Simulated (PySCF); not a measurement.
Species: tert-butylbenzene, C₁₀H₁₄.
SMILES with atom numbers: `[CH3:1][C:2]([CH3:3])([CH3:4])[c:5]1[cH:6][cH:7][cH:8][cH:9][cH:10]1` (hydrogens: H11, H12, H13 on C1; H14, H15, H16 on C3; H17, H18, H19 on C4; H20 on C6; H21 on C7; H22 on C8; H23 on C9; H24 on C10)

Computed by this run: PBE0-D3(BJ)/def2-SVP geometry optimisation, gas phase (PySCF); density fitting, grid level 2; the optimiser is geomeTRIC in internal coordinates, started from a GFN2-xTB structure.

Step 0: E = -10579.0609 eV
```
atom  x, y, z in Å  |  force x, y, z in eV/Å
C1     -1.6926   -1.0327   -0.8942    0.194   0.387   0.281
C2     -1.1130    0.1645   -0.1275   -0.265   0.032  -0.013
C3     -1.3178    1.4498   -0.9415    0.071  -0.420   0.300
C4     -1.8816    0.3053    1.1891    0.346  -0.062  -0.489
C5      0.3770   -0.0556    0.0862   -0.357   0.055  -0.006
C6      0.9582   -0.1174    1.3468   -0.011   0.002   0.030
C7      2.3204   -0.3168    1.4995    0.090  -0.013   0.057
C8      3.1362   -0.4599    0.3932    0.075  -0.010   0.053
C9      2.5735   -0.4017   -0.8699    0.035  -0.006  -0.081
C10     1.2139   -0.2025   -1.0175    0.060  -0.011  -0.028
H11    -1.2386   -1.1319   -1.8762    0.176  -0.085  -0.427
H12    -1.5160   -1.9542   -0.3430    0.041  -0.395   0.186
H13    -2.7657   -0.9093   -1.0267   -0.454   0.031  -0.089
H14    -0.8742    2.2976   -0.4238    0.159   0.380   0.174
H15    -2.3800    1.6435   -1.0757   -0.450   0.103  -0.091
H16    -0.8597    1.3739   -1.9236    0.193   0.012  -0.433
H17    -2.9380    0.4605    0.9785   -0.406   0.061  -0.061
H18    -1.5244    1.1589    1.7608    0.116   0.322   0.302
H19    -1.7887   -0.5936    1.7944    0.019  -0.328   0.312
H20     0.3564   -0.0102    2.2346   -0.311   0.054   0.362
H21     2.7436   -0.3600    2.4931    0.175  -0.017   0.413
H22     4.1986   -0.6147    0.5123    0.454  -0.067   0.052
H23     3.1971   -0.5121   -1.7456    0.255  -0.045  -0.373
H24     0.8037   -0.1616   -2.0157   -0.205   0.023  -0.429
```

Q: Estimate the geometry and energy of step 1. (The exact step hangs on the optimiser's Hessian estimate; all steps are aligned on step 0, rigid shifts and turns removed.)

A: E = -10579.1230 eV, largest force 0.092 eV/Å
```
atom  x, y, z in Å  |  force x, y, z in eV/Å
C1     -1.7044   -1.0289   -0.8952   -0.029  -0.069  -0.042
C2     -1.1218    0.1659   -0.1298    0.028  -0.004   0.010
C3     -1.3319    1.4493   -0.9431   -0.006   0.073  -0.045
C4     -1.8750    0.3048    1.1918   -0.063   0.011   0.066
C5      0.3770   -0.0548    0.0822    0.029  -0.005   0.007
C6      0.9624   -0.1177    1.3512   -0.058   0.010   0.049
C7      2.3336   -0.3194    1.5091    0.026  -0.003   0.066
C8      3.1567   -0.4638    0.3981    0.072  -0.011   0.004
C9      2.5925   -0.4043   -0.8751    0.044  -0.008  -0.055
C10     1.2250   -0.2031   -1.0259   -0.055   0.007  -0.066
H11    -1.2360   -1.1492   -1.8842   -0.010   0.004   0.026
H12    -1.5516   -1.9661   -0.3369   -0.005   0.021  -0.008
H13    -2.7878   -0.8966   -1.0520    0.027   0.005   0.002
H14    -0.9063    2.3202   -0.4199   -0.012  -0.018  -0.008
H15    -2.4072    1.6362   -1.1004    0.024  -0.013   0.002
H16    -0.8549    1.3887   -1.9335   -0.011   0.001   0.026
H17    -2.9467    0.4626    0.9920    0.027  -0.004   0.011
H18    -1.5183    1.1650    1.7804   -0.004  -0.024  -0.021
H19    -1.7846   -0.5997    1.8143    0.004   0.023  -0.021
H20     0.3454   -0.0080    2.2447    0.016  -0.003  -0.025
H21     2.7583   -0.3631    2.5162   -0.010   0.001  -0.028
H22     4.2317   -0.6218    0.5209   -0.030   0.005  -0.004
H23     3.2244   -0.5159   -1.7609   -0.019   0.004   0.023
H24     0.8078   -0.1604   -2.0363    0.015  -0.002   0.030
```

The energy changes by -0.0620 eV. The first-order estimate −F·Δx gives -0.1282 eV and the mean of the old and new forces, exact on a quadratic surface, -0.0623 eV. The step makes an angle of 56° with the force vector and moves no atom by more than 0.039 Å.

The cost below is that of the whole optimisation. On AMD EPYC 7R43, one thread, shared host with 256 logical CPUs at a one-minute load of 45, this took 1.7 min and 1.1 GiB of memory at its peak.
